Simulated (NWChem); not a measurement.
|  | SMILES | formula | geometry optimised at |
|---|---|---|---|
| A | [Cl][Ag]<-[C-]#[O+] | CAgClO | PBE-D3(BJ)/def2-SVP |
| B | F[Si]([SeH])(Cl)Cl | SiHSeCl2F | B3LYP/6-31G* (spherical d) |
| C | [SiH3]c1cncs1 | C3H5NSSi | PBE0/def2-SVP |
| D | [OH][GeH2][Cl] | GeH3OCl | PBE0/def2-SVP |

Question: Rank by lowest singlet excitation energy, lowest first, as NWChem gives it at PBE/def2-SVP, TDA; def2 core potentials past Kr. Flexible species stand in one conformer each, which need not be the lowest.

Answer: A (2.84 eV), C (4.57 eV), B (5.20 eV), D (6.80 eV)
